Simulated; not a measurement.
Gas-phase electronic energies from the program, PBE0-D4/def2-TZVP geometries. CCSD(T)/CBS is the MP2 limit (def2-TZVPP, def2-QZVPP) plus CCSD(T) − MP2 in def2-TZVPP, frozen cores. DFT in def2-TZVPP. Elements past krypton have def2 core potentials. For Sn outer-core shells are correlated without core-valence functions, which leaves a few kJ/mol of doubt a bond. Scalar relativity is left out up to krypton. Each species was taken in one conformer, which may not be the lowest.

Reaction (substitution at a C–Sn bond): `[CH3][SnH]([Cl])[O][SiH3]` + `C[NH][ZnH]` → `C[N](C)[ZnH]` + `[SiH3][O][SnH2][Cl]`

| level | ΔE (kcal/mol) |
| --- | --- |
| B97M-V | 14.5 |
| revPBE | 16.7 |
| HF/def2-SVP | 11.5 |
| MP2/def2-SVP | 11.8 |

(1) What does CCSD(T)/CBS give? (Estimate.)

Largest T1 diagnostic among the species: 0.015.

## Answers

(1) Computed: +18.2 kcal/mol. The listed levels differ from it by -3.7, -1.5, -6.7, -6.4 kcal/mol.

Leaving LDA and LC-ωPBE aside and taking each functional with its dispersion term where it has one, the values, not all of them listed here, spread over 2.3 kcal/mol, from B97M-V to B2PLYP. LDA lies −2.6 kcal/mol from PBE without D4. In def2-TZVPP, CCSD(T) changes the Hartree–Fock value by +1.1 kcal/mol (the triples alone add +0.0 kcal/mol) and MP2 by +2.4 kcal/mol. At CCSD(T), def2-SVP lies −7.7 kcal/mol from the extrapolated value and def2-TZVPP −1.4 kcal/mol.

CCSD(T)/CBS has its own doubt, a few kJ/mol and more with outer-core shells, so smaller differences from it don't rank the levels.

Wall-clock times of runs on species here (8 to 12 atoms): LC-wPBE/def2-TZVPP single point (4 runs), 1.4 to 6.5 s each on 2 to 4 threads, plus one NVIDIA H100 GPU for one of the runs; PBE0-D4/def2-TZVP vibrational analysis (4 runs), 59 s to 2.4 min each on 2 to 4 threads, plus one NVIDIA H100 GPU for one of the runs. They ran on various AMD EPYC, Arm Neoverse and Intel Xeon processors. The hosts and some GPUs were shared with other jobs. The program was a development build.
